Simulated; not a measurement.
Program: an electronic-structure code. Geometries: PBE0-D4/def2-TZVP. ΔE: electronic, gas phase. CCSD(T)/CBS is the MP2 limit (def2-TZVPP, def2-QZVPP) plus CCSD(T) − MP2 in def2-TZVPP, frozen cores. DFT in def2-TZVPP. Scalar relativity is left out up to krypton. Each species was taken in one conformer, which may not be the lowest.

`F[Si](F)(F)S` + `C[BH][Zn][OH]` → `CB[Si](F)(F)F` + `[OH][Zn][SH]`  (redistribution)

`F[Si](F)(F)S`:

Z-matrix (Å, degrees):
```
Si
F 1 1.574
F 1 1.573 2 106.1
F 1 1.571 2 108.6 3 -116.5
S 1 2.089 2 112.9 3 124.2
H 5 1.346 1 92.3 2 -59.8
```

`C[BH][Zn][OH]`:

Cartesian coordinates in Å:
```
C -0.432 0.062 1.623
B -0.234 0.700 0.221
Zn 0.354 -0.316 -1.458
O 0.860 -1.299 -2.863
H -1.163 0.575 2.254
H -0.588 -1.016 1.665
H 0.546 0.251 2.105
H -0.371 1.892 0.145
H 1.028 -0.849 -3.691
```

`CB[Si](F)(F)F`:

```xyz
10

C     1.512   -0.386   -0.235
B     0.360    0.633   -0.104
Si   -1.552    0.083    0.178
F    -1.764   -1.488    0.191
F    -2.491    0.649   -0.967
F    -2.122    0.617    1.557
H     1.236   -1.387   -0.572
H     2.391   -0.024   -0.771
H     1.836   -0.504    0.817
H     0.595    1.807   -0.095
```

`[OH][Zn][SH]`:

```xyz
5

O    -1.739   -0.176   -0.686
Zn   -0.023    0.032   -0.290
S     2.086    0.186    0.090
H    -2.331    0.492   -0.336
H     2.007   -0.534    1.223
```

| level | ΔE (kJ/mol) | difference from CCSD(T)/CBS |
| --- | --- | --- |
| BLYP-D4 | -24.1 | 9.2 |
| r2SCAN-D4 | -23.5 | 9.8 |
| r2SCANh-D4 | -25.6 | 7.7 |
| BHLYP-D4 | -35.9 | -2.6 |
| r2SCANh | -25.5 | 7.8 |
| MP2/def2-SVP | -32.2 | 1.1 |
| HF/def2-TZVPP | -50.1 | -16.8 |
| CCSD/def2-TZVPP | -32.8 | 0.5 |
| HF/def2-QZVPP | -52.1 | -18.8 |
| MP2/CBS(def2) | -29.2 | 4.1 |
| CCSD(T)/CBS | -33.3 | 0 |

Largest T1 diagnostic among the species: 0.016.

Leaving LDA and LC-ωPBE aside and taking each functional with its dispersion term where it has one, the values, not all of them listed here, spread over 13.7 kJ/mol, from BHLYP-D4 to revPBE-D4. LDA lies +4.3 kJ/mol from PBE without D4. From PBE to PBE0 (25 % exact exchange), in def2-TZVPP and without D4, ΔE moves by −5.6 kJ/mol.

CCSD(T)/CBS has its own doubt, a few kJ/mol, so smaller differences from it don't rank the levels.

Wall times of runs on species here (5 to 10 atoms): revPBE-D4/def2-TZVPP single point (4 runs), 1.1 to 2.9 s each; BLYP-D4/def2-TZVPP single point (4 runs), 1.2 to 2.3 s each; BHLYP-D4/def2-TZVPP single point (4 runs), 1.7 to 3.9 s each; r2SCANh-D4/def2-TZVPP single point (4 runs), 2.4 to 7.5 s each; PBE0-D4/def2-TZVP relaxation (4 runs), 17 to 56 s each; CCSD(T)/def2-TZVPP single point (2 runs), 1.9 to 3.6 min each. They ran on 2 to 4 threads of AMD EPYC 7R13 or Intel Xeon Platinum 8488C (where recorded). Some hosts were shared with other jobs. The program was a development build.
